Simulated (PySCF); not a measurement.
W(CNtBu)(CO)5, C10H9NO5W (singlet state).
SMILES: `CC(C)(C)[N+]#[C-]->[W](<-[C-]#[O+])(<-[C-]#[O+])(<-[C-]#[O+])(<-[C-]#[O+])<-[C-]#[O+]`

The closed-shell ground state was solved at several levels (PySCF, density fitting, gas phase). Geometry: PBE0-D3(BJ)/def2-SVP; no solvent, vibrations or thermal averaging. Atoms past krypton carry effective core potentials; spin–orbit coupling is left out.

| level | basis functions | HOMO (eV) | LUMO (eV) | gap (eV) | dipole (D) |
| --- | --- | --- | --- | --- | --- |
| PBE0/pcSseg-1 (def2-TZVP on W) | 357 | -6.32 | -1.42 | 4.90 | 6.86 |
| KT2/pcSseg-1 (def2-TZVP on W) | 357 | -5.62 | -2.28 | 3.34 | 6.71 |

(1) What might CAM-B3LYP/def2-SVPD (442 basis functions) give for the same quantities?

(2) Over all these levels, which gives the widest orbital gap and which the narrowest?

(3) How far do the dipole and the HOMO energy spread over the levels?

## Answers

(1) HOMO -7.33 eV, LUMO -0.47 eV, gap 6.86 eV, dipole 6.96 D.

(2) CAM-B3LYP/def2-SVPD (range-separated hybrid) has the widest, 6.86 eV, and KT2/pcSseg-1 (def2-TZVP on W) (GGA) the narrowest, 3.34 eV. Functional and basis both differ between the two, so the spread mixes both effects.

(3) The dipole runs from 6.71 to 6.96 D (mean 6.84 D) and the HOMO from -7.33 to -5.62 eV.

Wall times with 26 atoms in the input: KT2/pcSseg-1 W:def2-TZVP NMR shielding, 88 s; PBE0/pcSseg-1 W:def2-TZVP NMR shielding, 1.9 min; TDDFT CAM-B3LYP/def2-SVPD, 3.7 min. They ran on 2 threads of Intel Xeon 6975P-C. The times give a sense of scale, and aren't a controlled comparison. The hosts were shared with other jobs.
